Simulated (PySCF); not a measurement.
Here is a job for PySCF.
```python
from pyscf import gto, scf, solvent

mol = gto.M(
    atom='''
B    -0.00000000   -0.00000000   -0.64034455
F     0.00000000    0.00000000    0.55728834
H    -0.00000000   -0.00000000   -1.81387235
''',
    basis='def2-tzvp',
    charge=1,
    verbose=4,
)

mf = scf.RHF(mol)
mf = mf.ddCOSMO()
mf.with_solvent.eps = 8.93
mf.kernel()
```

Question: What does this run give for the HOMO-LUMO gap, HOMO energy, number of basis functions, nuclear repulsion energy, total energy?

Answer: 
The HOMO-LUMO gap is 21.16 eV. The HOMO energy is -21.00 eV, the number of basis functions comes out as 68 and the nuclear repulsion energy is 24.1466 Eh. The total energy is -124.564981 Ha.
